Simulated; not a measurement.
Results of a calculation; reference values are marked as such.
Bh3+, 104 electrons, occupied as [Rn] 5f14 6d4.

Code: a radial shooting solver on a logarithmic mesh with Libxc functionals. Model: Dirac Kohn-Sham, BLYP, spin-unpolarised, spherical densities, point nucleus; open shells fill j = l - 1/2 first.

Energy parts (eV):
total: -1139754.28
kinetic: 1575255.11
electron-nucleus: -3106849.84
Hartree: 409346.43
exchange-correlation: -17505.97

Orbitals (lengths in bohr, moments of r in powers of bohr; r(90%) holds 90 % of the orbital's charge):
[
 {"orbital": "1s1/2", "occ.": "2", "eigenvalue (eV)": "-170206.8", "<r>": "0.01063", "r(90%)": "0.0201", "small-component weight": "1.85e-01"},
 {"orbital": "2s1/2", "occ.": "2", "eigenvalue (eV)": "-33849.23", "<r>": "0.04373", "r(90%)": "0.0703", "small-component weight": "4.51e-02"},
 {"orbital": "2p1/2", "occ.": "2", "eigenvalue (eV)": "-32749.21", "<r>": "0.03450", "r(90%)": "0.0599", "small-component weight": "4.52e-02"},
 {"orbital": "2p3/2", "occ.": "4", "eigenvalue (eV)": "-24326.85", "<r>": "0.04706", "r(90%)": "0.0767", "small-component weight": "3.52e-02"},
 {"orbital": "3s1/2", "occ.": "2", "eigenvalue (eV)": "-8959.954", "<r>": "0.1153", "r(90%)": "0.171", "small-component weight": "1.58e-02"},
 {"orbital": "3p1/2", "occ.": "2", "eigenvalue (eV)": "-8469.711", "<r>": "0.1073", "r(90%)": "0.164", "small-component weight": "1.57e-02"},
 {"orbital": "3p3/2", "occ.": "4", "eigenvalue (eV)": "-6453.681", "<r>": "0.1297", "r(90%)": "0.195", "small-component weight": "1.27e-02"},
 {"orbital": "3d3/2", "occ.": "4", "eigenvalue (eV)": "-5744.797", "<r>": "0.1108", "r(90%)": "0.173", "small-component weight": "1.26e-02"},
 {"orbital": "3d5/2", "occ.": "6", "eigenvalue (eV)": "-5382.575", "<r>": "0.1171", "r(90%)": "0.181", "small-component weight": "1.20e-02"},
 {"orbital": "4s1/2", "occ.": "2", "eigenvalue (eV)": "-2505.010", "<r>": "0.2480", "r(90%)": "0.356", "small-component weight": "6.05e-03"},
 {"orbital": "4p1/2", "occ.": "2", "eigenvalue (eV)": "-2276.821", "<r>": "0.2445", "r(90%)": "0.355", "small-component weight": "5.93e-03"},
 {"orbital": "4p3/2", "occ.": "4", "eigenvalue (eV)": "-1713.215", "<r>": "0.2860", "r(90%)": "0.412", "small-component weight": "4.79e-03"},
 {"orbital": "4d3/2", "occ.": "4", "eigenvalue (eV)": "-1373.456", "<r>": "0.2781", "r(90%)": "0.411", "small-component weight": "4.56e-03"},
 {"orbital": "4d5/2", "occ.": "6", "eigenvalue (eV)": "-1278.627", "<r>": "0.2894", "r(90%)": "0.426", "small-component weight": "4.31e-03"},
 {"orbital": "4f5/2", "occ.": "6", "eigenvalue (eV)": "-831.4438", "<r>": "0.2696", "r(90%)": "0.412", "small-component weight": "3.97e-03"},
 {"orbital": "4f7/2", "occ.": "8", "eigenvalue (eV)": "-804.1099", "<r>": "0.2749", "r(90%)": "0.419", "small-component weight": "3.86e-03"},
 {"orbital": "5s1/2", "occ.": "2", "eigenvalue (eV)": "-634.8900", "<r>": "0.4959", "r(90%)": "0.698", "small-component weight": "2.21e-03"},
 {"orbital": "5p1/2", "occ.": "2", "eigenvalue (eV)": "-537.4786", "<r>": "0.5076", "r(90%)": "0.720", "small-component weight": "2.10e-03"},
 {"orbital": "5p3/2", "occ.": "4", "eigenvalue (eV)": "-382.3886", "<r>": "0.5920", "r(90%)": "0.840", "small-component weight": "1.64e-03"},
 {"orbital": "5d3/2", "occ.": "4", "eigenvalue (eV)": "-244.9717", "<r>": "0.6345", "r(90%)": "0.917", "small-component weight": "1.40e-03"},
 {"orbital": "5d5/2", "occ.": "6", "eigenvalue (eV)": "-222.6222", "<r>": "0.6614", "r(90%)": "0.957", "small-component weight": "1.31e-03"},
 {"orbital": "5f5/2", "occ.": "6", "eigenvalue (eV)": "-65.2753", "<r>": "0.8213", "r(90%)": "1.26", "small-component weight": "8.56e-04"},
 {"orbital": "5f7/2", "occ.": "8", "eigenvalue (eV)": "-61.1887", "<r>": "0.8433", "r(90%)": "1.30", "small-component weight": "8.18e-04"},
 {"orbital": "6s1/2", "occ.": "2", "eigenvalue (eV)": "-125.0111", "<r>": "1.052", "r(90%)": "1.49", "small-component weight": "5.93e-04"},
 {"orbital": "6p1/2", "occ.": "2", "eigenvalue (eV)": "-93.1722", "<r>": "1.144", "r(90%)": "1.64", "small-component weight": "4.98e-04"},
 {"orbital": "6p3/2", "occ.": "4", "eigenvalue (eV)": "-65.2121", "<r>": "1.392", "r(90%)": "2.00", "small-component weight": "3.36e-04"},
 {"orbital": "6d3/2", "occ.": "4", "eigenvalue (eV)": "-31.4306", "<r>": "1.869", "r(90%)": "2.78", "small-component weight": "1.78e-04"},
 {"orbital": "6d5/2", "occ.": "0", "eigenvalue (eV)": "-29.3556", "<r>": "1.975", "r(90%)": "2.94", "small-component weight": "1.58e-04"}
]

The highest occupied level is 6d3/2 at -31.431 eV. Summed over all electrons, <r^2> = 52.14 bohr^2, which gives a Langevin (diamagnetic) susceptibility term of -41.3 x 10^-6 cm^3/mol. The density falls to 0.001 e/bohr^3 at r = 3.63 bohr.

Run time: the calculation behind this took 0.3 s on one thread (processor not recorded).
